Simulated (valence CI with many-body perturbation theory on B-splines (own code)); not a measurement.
## Hyperfine factors and g values of No LIV

Calculated by configuration interaction combined with many-body perturbation theory (CI+MBPT): three valence electrons over a frozen Dirac-Fock core [Kr] 4d10, radial functions for each j: 8 s, 8 p, 9 d, 9 f, 6 g, 3 h, 2 i, with the one-electron correlation potential Σ1, the two-electron term Σ2, the three-electron term Σ3, Breit, model QED; selected CI, second order for the rest (own B-spline code, finite nucleus).

The last digits are not significant, and no measured levels were compared; by estimate large intervals hold to a few tenths of a per cent, small ones and those within an open d or f shell to about a per cent. Core correlation moves these levels by up to 8700 cm⁻¹, and in measured spectra 5 to 20 % of such shifts remained as error; rates that hang on mixing are uncertain with them. Only levels of the ground parity were solved; by the run's estimate the other parity begins above the list, which can be wrong where configurations are misplaced.

A/g_I is the dipole constant over the nuclear g factor μ/I (μ in nuclear magnetons, uniformly magnetised nucleus), B/Q the quadrupole constant per barn. Both hold the static response of the core; the bare values leave it out. Large factors of s and p1/2 electrons are usually good to 5 to 10 %; those of open d and f shells near neutrality can be off by tens of per cent, and small factors of p3/2, d and f electrons come from cancelling terms and can be off by a factor of two or in sign, in half-filled shells by more. B is blank for J = 1/2, where it vanishes, and for nearly pure S terms. Energies count from the lowest level.

Levels are named by their leading jj configuration (3d3/2^4 stands for four electrons in 3d with j = 3/2), which in mixed levels can hold well under half, so a name can repeat and another be missing. Letters in brackets count levels of one name in rising energy.

```tsv
Level	E (cm⁻¹)	g	A/g_I (MHz)	A/g_I bare	B/Q (MHz/b)	B/Q bare
(4f5/2^3) J=9/2	0	0.814	20000	19700	2100	1940
(4f5/2^3) J=3/2	69569	0.803	20200	19800	-1090	-1000
(4f5/2^3) J=5/2	114790	0.805	20100	19700	1470	1360
(4f5/2^2 4f7/2) J=11/2 [a]	197250	0.975	14900	15200	6710	6000
(4f5/2^2 4f7/2) J=9/2 [a]	233160	0.989	15000	15300	-6430	-5890
(4f5/2^2 4f7/2) J=13/2	258280	0.997	14700	15100	22500	20400
(4f5/2^2 4f7/2) J=5/2 [a]	259960	0.995	14000	14300	-13300	-12200
(4f5/2^2 4f7/2) J=3/2 [a]	262570	1.256	6690	8060	-7670	-7130
(4f5/2^2 4f7/2) J=7/2 [a]	263410	0.985	15000	15300	-15300	-14000
(4f5/2^2 4f7/2) J=15/2	290710	1.013	14400	14900	38300	34700
(4f5/2^2 4f7/2) J=7/2 [b]	295470	1.061	11900	12400	6800	6030
(4f5/2^2 4f7/2) J=1/2	315710	0.226	42600	40600		
(4f5/2^2 4f7/2) J=5/2 [b]	315760	1.083	12100	12800	14800	13600
(4f5/2^2 4f7/2) J=3/2 [b]	316750	1.039	13800	14400	5030	4680
(4f5/2^2 4f7/2) J=11/2 [b]	318710	1.033	13400	13900	14900	13200
(4f5/2^2 4f7/2) J=9/2 [b]	344290	1.060	12400	13000	16500	14900
(4f5/2 4f7/2^2) J=13/2 [a]	423010	1.048	12100	12600	15000	13500
(4f5/2^2 4f7/2) J=7/2 [c]	447130	1.215	8070	9310	31300	28300
(4f5/2 4f7/2^2) J=9/2 [a]	459120	1.068	12300	13000	-10000	-9030
(4f5/2 4f7/2^2) J=15/2	468020	1.073	11900	12500	27500	24800
(4f5/2 4f7/2^2) J=11/2 [a]	470050	1.092	10800	11400	2550	2080
(4f5/2 4f7/2^2) J=7/2 [a]	472800	1.074	11700	12200	-11900	-10800
(4f5/2 4f7/2^2) J=3/2 [a]	481670	1.285	3820	5040	-2680	-2340
(4f5/2 4f7/2^2) J=5/2 [a]	502720	1.167	8710	9650	-16100	-14700
(4f5/2 4f7/2^2) J=9/2 [b]	504970	1.099	10200	10800	10200	9180
(4f5/2 4f7/2^2) J=1/2	520650	0.419	33900	32200		
(4f5/2 4f7/2^2) J=11/2 [b]	521400	1.082	12000	12700	4660	4180
(4f5/2 4f7/2^2) J=13/2 [b]	527100	1.048	12800	13300	19300	17600
(4f5/2 4f7/2^2) J=17/2	535340	1.050	12500	13000	51300	46500
(4f5/2 4f7/2^2) J=3/2 [b]	540850	0.999	14400	14700	13200	11900
(4f5/2 4f7/2^2) J=5/2 [b]	553510	0.973	16000	16300	-1120	-884
(4f5/2 4f7/2^2) J=7/2 [b]	574900	1.163	6580	7190	35900	32600
(4f5/2 4f7/2^2) J=9/2 [c]	595840	1.068	12600	13300	8710	8010
(4f5/2 4f7/2^2) J=7/2 [c]	619380	1.050	13700	14400	9940	9040
(4f7/2^3) J=15/2	665060	1.097	10100	10700	23100	20900
(4f5/2 4f7/2^2) J=5/2 [c]	694480	1.008	15600	16200	30100	27200
(4f7/2^3) J=9/2	696790	1.115	9950	10600	-9830	-8810
(4f7/2^3) J=11/2	720990	1.119	9830	10500	4240	3860
(4f7/2^3) J=3/2	724430	1.103	9990	10600	-15900	-14300
(4f7/2^3) J=5/2	811950	0.997	12700	12800	29700	26800
```

The calculation behind this took 94 s of wall time on one thread of Arm Neoverse V1. The host was shared with other jobs.
